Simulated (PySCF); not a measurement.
Computed shifts of a molecule C2H3BF2O, PBE/pcSseg-1 run with PySCF, GIAO, gas phase, equivalent atoms averaged, in ppm (number of nuclei): ¹⁹F: -79.2 (1), -135.2 (1). ¹³C: 178.0 (1), 101.0 (1). ¹H: 7.56 (1), 5.02 (1), 4.38 (1). References: ¹⁷O against H2O (σ = 334.3 ppm); ¹¹B against BF3 (σ = 83.9 ppm); ¹⁹F against CFCl3 (σ = 133.6 ppm); ¹³C against TMS (σ = 182.0 ppm); ¹H against TMS (σ = 31.49 ppm), references at their B3LYP-D3(BJ)/def2-TZVP geometries, non-relativistic. Geometry optimised at PBE0-D3(BJ)/def2-SVP. One conformer was computed; it need not be the lowest.

Problem. Pick the molecule that these values belong to.
A. OB(F)/C=C/F
B. C=COB(F)F
C. C=C(F)B(O)F
D. FB1OC[C@H]1F

Solution. A, OB(F)/C=C/F
